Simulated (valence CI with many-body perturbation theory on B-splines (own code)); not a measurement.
# Cm XXXIII: electric-dipole lines

Calculated by configuration interaction combined with many-body perturbation theory (CI+MBPT): four valence electrons over a frozen Dirac-Fock core [Kr] 4d10 4f14, radial functions for each j: 11 s, 11 p, 10 d, 8 f, 5 g, 2 h, with the one-electron correlation potential Σ1, the two-electron term Σ2, the three-electron term Σ3, Breit, model QED; selected CI, second order for the rest, scaled by the run's own slope (own B-spline code, finite nucleus).

The last digits are not significant, and no measured levels were compared; by estimate large intervals hold to a few tenths of a per cent, small ones and those within an open d or f shell to about a per cent. The list stops below the first excitations out of the core.

Lines 1 to 8 of 8 in falling wavelength, among levels below 1638300 cm⁻¹, chosen from the strongest by gf and those to the six lowest levels. Wavelengths and rates use the calculated energies. Electric multipoles are in the length gauge with retardation, E1 and E2 with the static RPA response of the core. Weak lines are less certain than strong ones. Lines between different terms over intervals too small for the method are left out, as are lines whose strength nearly cancels. The highest levels of a list are the least certain.

Levels are named by their leading jj configuration (3d3/2^4 stands for four electrons in 3d with j = 3/2), which in mixed levels can hold well under half, so a name can repeat and another be missing.

| λ vac (nm) | Upper | Lower | A (s⁻¹) | S (a.u.) with core polarisation | S without |
| --- | --- | --- | --- | --- | --- |
| 109.7 | (5s^2 5p3/2^2) J=2 | (5s 5p1/2^2 5p3/2) J=1 | 3.91e+05 | 1.27e-03 | 1.50e-03 |
| 71.25 | (5s^2 5p3/2^2) J=0 | (5s 5p1/2^2 5p3/2) J=1 | 1.90e+06 | 3.40e-04 | 4.03e-04 |
| 60.29 | (5s^2 5p3/2^2) J=2 | (5s 5p1/2^2 5p3/2) J=2 | 1.55e+06 | 8.38e-04 | 9.86e-04 |
| 17.23 | (5s 5p1/2^2 5p3/2) J=2 | (5s^2 5p1/2 5p3/2) J=2 | 1.07e+10 | 1.35e-01 | 1.60e-01 |
| 16.58 | (5s 5p1/2^2 5p3/2) J=2 | (5s^2 5p1/2 5p3/2) J=1 | 1.22e+10 | 1.37e-01 | 1.63e-01 |
| 15.26 | (5s 5p1/2^2 5p3/2) J=1 | (5s^2 5p1/2 5p3/2) J=2 | 3.38e+10 | 1.78e-01 | 2.10e-01 |
| 14.75 | (5s 5p1/2^2 5p3/2) J=1 | (5s^2 5p1/2 5p3/2) J=1 | 9.01e+09 | 4.28e-02 | 5.04e-02 |
| 7.112 | (5s 5p1/2^2 5p3/2) J=1 | (5s^2 5p1/2^2) J=0 | 4.50e+11 | 2.40e-01 | 2.80e-01 |

The run behind this needed 1.7 min (wall time) on one thread of Arm Neoverse V1. The host was shared, so the time is rough.
